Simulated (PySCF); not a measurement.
**First hyperpolarisability: 5-hexen-1-ol (C=CCCCCO, C$_{6}$H$_{12}$O)**

Geometry:
| atom | x (Å) | y (Å) | z (Å) |
| --- | --- | --- | --- |
| C1 | -3.138 | 0.479 | 1.107 |
| C2 | -2.285 | -0.346 | 0.500 |
| C3 | -1.587 | -0.082 | -0.797 |
| C4 | -0.062 | -0.099 | -0.678 |
| C5 | 0.499 | 1.012 | 0.198 |
| C6 | 2.017 | 1.006 | 0.295 |
| O7 | 2.535 | -0.155 | 0.890 |
| H8 | -3.612 | 0.218 | 2.057 |
| H9 | -3.397 | 1.451 | 0.673 |
| H10 | -2.052 | -1.308 | 0.977 |
| H11 | -1.891 | -0.851 | -1.530 |
| H12 | -1.918 | 0.887 | -1.206 |
| H13 | 0.249 | -1.078 | -0.267 |
| H14 | 0.379 | -0.034 | -1.688 |
| H15 | 0.076 | 0.931 | 1.213 |
| H16 | 0.174 | 1.991 | -0.198 |
| H17 | 2.455 | 1.175 | -0.711 |
| H18 | 2.348 | 1.847 | 0.924 |
| H19 | 2.360 | -0.896 | 0.303 |

Method used: PySCF, quadratic response CAM-B3LYP/aug-cc-pVDZ first hyperpolarisability, Taylor convention, gas phase. Geometry: PBE0-D3(BJ)/def2-SVP.

Question: What is the first hyperpolarisability, and how does it disperse?

Answer: In au, Taylor convention; the vector part is βᵢ = ⅓ Σⱼ (βᵢⱼⱼ + βⱼᵢⱼ + βⱼⱼᵢ); β∥ is 3/5 of the vector part along the dipole, the dipole points from − to +:
```tsv
process	λ (nm)	β vector norm	β∥	β HRS	depolarisation ratio
static β(0;0,0)	∞	111.5	-45.4	42.2	7.29
second harmonic β(−2ω;ω,ω)	1907	116.3	-47.0	44.1	7.17
Pockels β(−ω;ω,0)	1907	113.1	-45.9	–	–
second harmonic β(−2ω;ω,ω)	1064	128.3	-51.0	48.9	6.87
Pockels β(−ω;ω,0)	1064	116.7	-47.1	–	–
```

Question: Which lowest excitations, dipole and polarisabilities go with it?

Answer: S1 6.64 eV (f = 0.027); S2 6.66 eV (f = 0.018); S3 6.96 eV (f = 0.003); dipole 1.81 D; isotropic α 81.5 au static, 81.7 au at 1907 nm, 82.2 au at 1064 nm, 82.4 au at 953.5 nm, 84.4 au at 532 nm.

Timing: the PySCF run behind this (19 atoms in its input) took 2.4 min of wall time on one thread of Intel Xeon at 2.5 GHz, with a peak memory of 1.1 GiB. The host was shared with other jobs, which can slow a run.
